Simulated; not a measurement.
Results of a calculation; reference values are marked as such.
Species: Po+. Configuration: [Hg] 6p3.

Level of theory: scalar-relativistic Kohn-Sham, PBE, spin-unpolarised, spherical densities, point nucleus (a radial shooting solver on a logarithmic mesh with Libxc functionals).

Energy parts (hartree):
part                       energy
total                 -22192.3769
kinetic                25276.1230
electron-nucleus      -55528.3213
Hartree                 8462.3613
exchange-correlation    -402.5400

Orbitals (lengths in bohr, moments of r in powers of bohr; <r^-3> diverges for s and p1/2; r(90%) holds 90 % of the orbital's charge):
orbital  occ.  eigenvalue (hartree)  r(90%)  <r^-3>      <r>
1s          2             -3428.683  0.0285       -  0.01553
2s          2             -619.0640   0.102       -  0.06536
2p          6             -527.9333  0.0974   32590  0.05968
3s          2             -150.4868   0.247       -   0.1687
3p          6             -124.5521   0.256    7630   0.1711
3d         10             -98.95650   0.240   911.2   0.1551
4s          2             -35.24225   0.530       -   0.3700
4p          6             -26.74964   0.572    1902   0.3954
4d         10             -17.18140   0.616   202.3   0.4143
4f         14              -6.67843   0.677   42.12   0.4290
5s          2              -6.63280    1.15       -   0.8092
5p          6              -4.21747    1.32   374.9   0.9207
5d         10              -1.53497    1.75   27.54    1.172
6s          2              -0.91809    2.91       -    2.015
6p          3              -0.47665    3.87   38.09    2.624

The highest occupied level is 6p at -12.970 eV. The density falls to 0.001 e/bohr^3 at r = 4.36 bohr. For comparison, the ionisation energy in NIST's Atomic Spectra Database is 19 eV (semi-empirical). In exact Kohn-Sham theory the highest level is minus the ionisation energy, but local and semilocal functionals leave it too shallow, through self-interaction and a potential that decays too fast; potentials with the right tail come closer. Summed over all electrons, <r^2> = 62.61 bohr^2, which gives a Langevin (diamagnetic) susceptibility term of -49.6 x 10^-6 cm^3/mol.

Beside tabulated values, note that spin-unpolarised runs miss the spin-polarisation part of the exchange energy of open shells, and scalar-relativistic runs lack spin-orbit coupling.

Timing: the run behind this needed 0.13 s on one thread (processor not recorded).
